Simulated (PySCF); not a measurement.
Spectrum to structure. Method used: PySCF 2.14.0, density-fitted response routines, TDDFT PBE0/def2-SVPD, vertical, gas phase, core orbitals frozen in the response. Geometries: GFN2-xTB, one conformer each.

```tsv
state	E (eV)	f
S1	4.26	0.0061
S2	4.91	0.068
S3	5.42	0.014
S4	5.67	0.089
S5	6.12	0.0079
S6	6.65	0.0021
S7	6.68	0.044
S8	6.81	0.0016
```

Orbital energies (eV): HOMO-3 -9.62, HOMO-2 -8.78, HOMO-1 -8.05, HOMO -7.24, LUMO -1.57, LUMO+1 -0.74, LUMO+2 0.55.

**Question.** Which candidate is it? All have the formula C6H6O3.
A. `C#C/C=C\OCOC=O`
B. `O=CCC(=O)OC1=CC1`
C. `C[C@H]1OC(=O)C=CC1=O`
D. `CC(=O)c1ccc(O)o1`
E. `O=C1C=C(CO)C(=O)C1`

**Answer.** B. Its S1 lies at 4.26 eV; the nearest of the others has S1 at 3.99 eV. S1 is HOMO-1→LUMO (74%), HOMO-1→LUMO+1 (14%). Löwdin shares by element: HOMO carbon 70% or more, oxygen 10% or more (atoms not listed hold the other 20%); LUMO carbon 39% or more, oxygen 35% or more (atoms not listed hold the other 26%). At the same level the other candidates give, for their lowest levels:
- `C#C/C=C\OCOC=O`: 5.47 eV (f 0.069); 5.49 eV (f 0.300); 5.61 eV (f 0.035); 5.95 eV (f 0.002); 5.99 eV (f 0.003); T1 3.34 eV; HOMO -6.78, LUMO -0.80 eV
- `C[C@H]1OC(=O)C=CC1=O`: 3.26 eV (f 0.001); 3.97 eV (f 0.001); 5.14 eV (f 0.024); 5.74 eV (f 0.232); 5.89 eV (f 0.081); T1 2.80 eV; HOMO -8.03, LUMO -3.03 eV
- `CC(=O)c1ccc(O)o1`: 3.99 eV (f 0.000); 4.65 eV (f 0.373); 5.42 eV (f 0.000); 6.28 eV (f 0.010); 6.50 eV (f 0.000); T1 2.96 eV; HOMO -6.56, LUMO -1.44 eV
- `O=C1C=C(CO)C(=O)C1`: 3.02 eV (f 0.000); 3.80 eV (f 0.000); 4.93 eV (f 0.045); 5.23 eV (f 0.005); 5.63 eV (f 0.251); T1 2.60 eV; HOMO -7.59, LUMO -2.86 eV

The values belong to the conformer `[O:1]=[CH:2][CH2:3][C:4](=[O:5])[O:6][C:7]1=[CH:8][CH2:9]1`: O1–C2–C3–C4 123°, C2–C3–C4–O5 66°, C3–C4–O6–C7 178°, C4–O6–C7–C8 2°.
Triplets come from the Tamm–Dancoff approximation.

Run times: 5 timed runs behind this (TDDFT PBE0/def2-SVPD; inputs of 15 atoms) took 41 s to 1.7 min of wall time each (median 81 s), on one thread of various AMD EPYC, Arm Neoverse and Intel Xeon processors (where recorded). Some hosts were shared with other jobs.
